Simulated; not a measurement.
Al(NH2tBu)Et3 (C₁₀H₂₆AlN), relaxed as a singlet with RKS PBE-D4/def2-SVP, starting from the GFN2-xTB geometry. Force threshold 0.03 eV/Å.

Start:

Cartesian coordinates in Å:
```
Al 0.012 -0.887 -0.001
N 0.579 1.096 -0.239
C -0.213 2.324 -0.414
C 0.711 3.505 -0.724
C -1.185 2.080 -1.563
C -0.978 2.570 0.882
H 1.195 1.198 0.568
H 1.196 0.970 -1.043
H 1.421 3.663 0.087
H 0.133 4.416 -0.850
H 1.268 3.328 -1.643
H -0.644 1.899 -2.489
H -1.786 1.203 -1.338
H -1.836 2.938 -1.704
H -1.587 1.700 1.110
H -0.291 2.741 1.708
H -1.622 3.440 0.785
C -1.141 -0.945 1.654
C -1.222 -2.397 2.152
H -2.173 -0.598 1.495
H -0.762 -0.333 2.486
H -1.824 -2.488 3.059
H -1.665 -3.036 1.388
H -0.226 -2.783 2.365
C 1.918 -1.550 0.257
C 2.756 -0.956 1.403
H 2.520 -1.493 -0.664
H 1.843 -2.632 0.448
H 3.670 -1.528 1.571
H 3.054 0.073 1.191
H 2.187 -0.955 2.333
C -0.809 -1.443 -1.759
C -0.594 -2.948 -1.982
H -0.407 -0.919 -2.639
H -1.894 -1.260 -1.798
H -1.034 -3.290 -2.922
H 0.470 -3.183 -2.001
H -1.041 -3.522 -1.172
```

```tsv
step	energy (eV)	largest force component (eV/Å)	SCF passes
1	-18851.3569	0.780	20
2	-18851.6091	0.409	19
3	-18851.6371	0.089	19
4	-18851.6403	0.040	20
5	-18851.6422	0.026	19
6	-18851.6435	0.037	19
7	-18851.6442	0.141	18
8	-18851.6457	0.064	19
9	-18851.6468	0.021	19
10	-18851.6488	0.086	18
11	-18851.6502	0.052	20
12	-18851.6529	0.045	18
13	-18851.6534	0.121	18
14	-18851.6556	0.058	19
15	-18851.6562	0.029	19
16	-18851.6568	0.017	18
```

Force components are those of the run's own axes.

End:

Cartesian coordinates in Å:
```
Al 0.136 -0.891 -0.051
N 0.700 1.100 -0.420
C -0.206 2.302 -0.388
C 0.529 3.501 -1.009
C -1.468 1.968 -1.193
C -0.554 2.591 1.078
H 1.510 1.273 0.199
H 1.107 1.023 -1.367
H 1.462 3.733 -0.454
H -0.109 4.407 -0.987
H 0.794 3.305 -2.070
H -1.219 1.695 -2.239
H -2.014 1.117 -0.740
H -2.146 2.843 -1.221
H -1.064 1.729 1.547
H 0.359 2.819 1.669
H -1.224 3.471 1.142
C -1.136 -0.927 1.499
C -1.440 -2.372 1.940
H -2.094 -0.409 1.258
H -0.708 -0.366 2.363
H -2.123 -2.435 2.816
H -1.915 -2.961 1.125
H -0.512 -2.919 2.221
C 1.981 -1.551 0.398
C 2.611 -0.939 1.660
H 2.667 -1.422 -0.473
H 1.915 -2.657 0.527
H 3.624 -1.333 1.898
H 2.732 0.170 1.586
H 1.980 -1.113 2.558
C -0.551 -1.464 -1.849
C -0.530 -2.990 -2.054
H 0.058 -0.984 -2.654
H -1.585 -1.084 -2.013
H -0.887 -3.309 -3.059
H 0.493 -3.408 -1.932
H -1.171 -3.513 -1.312
```

By distances, no bond broke or formed. The bond that changes most is N2–C3, from 1.47 to 1.51 Å (atoms count from 1).

The force fell under the threshold at step 5, but the optimiser went on and released 0.015 eV more. No frequencies were taken in this run, so the end may be a saddle point.

Hardware: 4 threads of Intel Xeon 6975P-C on a shared host. Wall time 52 s.
